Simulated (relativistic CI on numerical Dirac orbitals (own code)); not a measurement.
Method of calculation: Dirac-Coulomb-Breit CI, separate exchange-only KLI orbitals for each configuration, model QED (radiative potential, 1s self-energy scaled to tabulated hydrogen-like ionisation energies), unscaled Slater integrals (own radial code, finite nucleus).

The strongest absorption lines from the ground level of an ion, among the configurations computed and to levels below about 7410 eV (vacuum wavelength in nm, gf): 0.19206 (0.32), 0.24270 (1.3), 0.24777 (0.12), 0.25849 (4.7), 0.27233 (3.9), 0.30333 (0.41), 0.31737 (0.3), 0.33773 (0.22).

(1) Which ion is it?
A. Fm⁷⁰⁺
B. Ra⁶⁰⁺
C. Fm⁷⁴⁺
D. Fm⁷²⁺

Answers

(1) D. Fm⁷²⁺ has 28 electrons and the ground level 3s²3p⁶3d¹⁰ ¹S0; the strongest line goes to 3s²3p⁶3d⁹4f ¹P°1. The pattern of lines fixes the number of electrons, and along that sequence the line energies rise steadily with the charge (about as its square where n changes within one kind of shell, about linearly where n is kept but much faster in heavy ions where fine structure, which grows about as Z⁴, sets the gap, and irregularly where shells cross), which fixes Z. Configurations outside the model, such as inner-shell arrays, can give stronger lines. At this charge energies of transitions that change n are usually good to better than 1 %, and those within a shell (Δn = 0) to a few per cent.

LS names give the leading component of a level, which can be under half, so a name can repeat, a term be missing and a line seem to break the LS rules.

The calculation behind this took 1.2 s on one thread (processor not recorded).
